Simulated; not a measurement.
Species: Pb4+. Configuration: [Kr] 4d10 4f14 5s2 5p5 5d10 5f1 (not the ground configuration).

Calculated with a radial shooting solver on a logarithmic mesh with Libxc functionals: Dirac Kohn-Sham, LDA (Slater exchange, Perdew-Wang correlation), spin-unpolarised, spherical densities, point nucleus; open shells are shared between the two j in proportion to 2j + 1.

Energy parts (eV):
part                       energy
total                  -568978.26
kinetic                 662366.91
electron-nucleus      -1436658.07
Hartree                 215571.62
exchange-correlation    -10258.72

Orbitals (lengths in bohr, moments of r in powers of bohr; r(90%) holds 90 % of the orbital's charge):
| orbital | occ. | eigenvalue (eV) | r(90%) | small-component weight |
|---|---|---|---|---|
| 1s1/2 | 2 | -87966.83 | 0.0294 | 9.78e-02 |
| 2s1/2 | 2 | -15764.68 | 0.105 | 2.26e-02 |
| 2p1/2 | 2 | -15144.43 | 0.0918 | 2.27e-02 |
| 2p3/2 | 4 | -12956.63 | 0.104 | 1.99e-02 |
| 3s1/2 | 2 | -3823.206 | 0.256 | 7.59e-03 |
| 3p1/2 | 2 | -3542.944 | 0.248 | 7.54e-03 |
| 3p3/2 | 4 | -3054.891 | 0.271 | 6.74e-03 |
| 3d3/2 | 4 | -2593.124 | 0.244 | 6.63e-03 |
| 3d5/2 | 6 | -2489.202 | 0.251 | 6.42e-03 |
| 4s1/2 | 2 | -905.0900 | 0.551 | 2.62e-03 |
| 4p1/2 | 2 | -783.8597 | 0.560 | 2.52e-03 |
| 4p3/2 | 4 | -664.0972 | 0.609 | 2.21e-03 |
| 4d3/2 | 4 | -466.3488 | 0.633 | 2.01e-03 |
| 4d5/2 | 6 | -443.9881 | 0.649 | 1.93e-03 |
| 5s1/2 | 2 | -194.3851 | 1.21 | 7.19e-04 |
| 4f5/2 | 6 | -187.6270 | 0.714 | 1.58e-03 |
| 4f7/2 | 8 | -182.5766 | 0.724 | 1.54e-03 |
| 5p1/2 | 1.66667 | -152.5070 | 1.30 | 6.34e-04 |
| 5p3/2 | 3.33333 | -129.3224 | 1.43 | 5.38e-04 |
| 5d3/2 | 4 | -70.4046 | 1.79 | 3.63e-04 |
| 5d5/2 | 6 | -67.4631 | 1.85 | 3.43e-04 |
| 6s1/2 | 0 | -52.1919 | 2.79 | 1.53e-04 |
| 6p1/2 | 0 | -41.5149 | 3.16 | 1.21e-04 |
| 6p3/2 | 0 | -37.8583 | 3.42 | 1.06e-04 |
| 5f5/2 | 0.428571 | -21.2894 | 4.09 | 7.08e-05 |
| 5f7/2 | 0.571429 | -21.1848 | 4.12 | 6.93e-05 |

The highest occupied level is 5f7/2 at -21.185 eV. The configuration is held as typed, so some empty levels lie below it. Summed over all electrons, <r^2> = 39.98 bohr^2, which gives a Langevin (diamagnetic) susceptibility term of -31.7 x 10^-6 cm^3/mol.

Cost: the run behind this took 0.2 s of wall time on one thread (processor not recorded).
